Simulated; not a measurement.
Compare A (`CC[SiH](F)S`) with its isomer B (`C[SiH2]C(F)S`).

Calculated with an electronic-structure code (gas phase, PBE0-D4/def2-TZVP geometries, no zero-point term in ΔE). CCSD(T)/CBS adds triple-zeta CCSD(T) − MP2 to the extrapolated MP2 energy (def2 sets, frozen cores). DFT in def2-TZVPP. Each species was taken in one conformer, which may not be the lowest.

Task: Which is lower in electronic energy at CCSD(T)/CBS, and by how much? (Best estimate.)

Result: Computed: A, by 73.0 kcal/mol.

Task: Give E(B) − E(A) in kcal/mol with LDA (SPW92), CCSD(T)/def2-TZVPP, B2PLYP, CCSD(T)/def2-SVP, BLYP-D4, ωB97M-V, MP2/def2-TZVPP. (An estimate is asked.)

Result: The calculation gave: LDA (SPW92) 67.1, CCSD(T)/def2-TZVPP 72.2, B2PLYP 72.2, CCSD(T)/def2-SVP 68.8, BLYP-D4 67.4, ωB97M-V 71.0, MP2/def2-TZVPP 75.1. None reverses the order clearly.

Task: Does the order hold for the free energy at 298.15 K (harmonic terms from PBE0-D4)? (Best estimate.)

Result: Computed: Yes: G(B) − G(A) = +70.5 kcal/mol, for one conformer each. Modes under 60 cm⁻¹, often nearly free rotors, make the harmonic entropy too high.

Largest T1 diagnostic: 0.012.

From PBE to PBE0 (25 % exact exchange), in def2-TZVPP and without D4, E(B) − E(A) moves by +2.9 kcal/mol. At CCSD(T), def2-SVP lies −4.2 kcal/mol from the extrapolated value and def2-TZVPP −0.8 kcal/mol.

Wall times of runs on species here (12 atoms): BLYP-D4/def2-TZVPP single point (2 runs), 2.4 to 3.1 s each; CCSD(T)/def2-SVP single point (2 runs), 6 to 8 s each; PBE0-D4/def2-TZVP relaxation (2 runs), 15 to 30 s each; PBE0-D4/def2-TZVP vibrational analysis (2 runs), 3 to 3.7 min each. They ran on 4 threads of Arm Neoverse V2 or Intel Xeon Platinum 8559C (where recorded). Some hosts were shared, and the program was a development build.
